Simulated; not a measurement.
Isoelectronic series with 55 electrons, all held in the configuration [Xe] 6s1, which need not be the ground one along the series. Method: scalar-relativistic Kohn-Sham, LDA (Slater exchange, Perdew-Wang correlation), spin-unpolarised, spherical densities, finite nucleus; Fermi nuclear charge, rms radius of each element as measured or else 0.836 A^(1/3) + 0.57 fm; computed with a radial shooting solver on a logarithmic mesh with Libxc functionals. Total energies (hartree) and orbital eigenvalues (eV):

| ion | E (hartree) | 6s | 5p | 5s |
|---|---|---|---|---|
| Cs | -7780.5387 | -2.2249 | -13.6066 | -26.8959 |
| La2+ | -8485.8137 | -14.9367 | -37.2848 | -54.1429 |
| Pr4+ | -9226.4277 | -32.8049 | -67.5865 | -88.2160 |
| Pm6+ | -10002.7182 | -54.9433 | -103.5604 | -128.1753 |
| Eu8+ | -10815.0923 | -81.0259 | -144.8418 | -173.6852 |
| Tb10+ | -11664.1049 | -110.8878 | -191.2370 | -224.5885 |
| Ho12+ | -12550.1688 | -144.4370 | -242.6321 | -280.8062 |
| Tm14+ | -13473.9633 | -181.6240 | -298.9567 | -342.3111 |
| Lu16+ | -14436.0027 | -222.4237 | -360.1684 | -409.1013 |
| Ta18+ | -15437.1177 | -266.8316 | -426.2424 | -481.2037 |
| Re20+ | -16477.9236 | -314.8539 | -497.1675 | -558.6553 |
| Ir22+ | -17559.2085 | -366.5087 | -572.9418 | -641.5105 |
| Au24+ | -18681.8210 | -421.8230 | -653.5708 | -729.8360 |
| Tl26+ | -19846.6572 | -480.8315 | -739.0661 | -823.7100 |
| Bi28+ | -21054.6831 | -543.5761 | -829.4443 | -923.2220 |
| At30+ | -22307.0152 | -610.1071 | -924.7259 | -1028.476 |
| Fr32+ | -23604.3742 | -680.4726 | -1024.937 | -1139.567 |
| Ac34+ | -24948.8056 | -754.7513 | -1130.102 | -1256.656 |
| Pa36+ | -26341.0270 | -833.0019 | -1240.253 | -1379.854 |

Timing: 19 timed runs behind this took 0.09 to 0.11 s of wall time each (median 0.1 s), on one thread (processor not recorded).
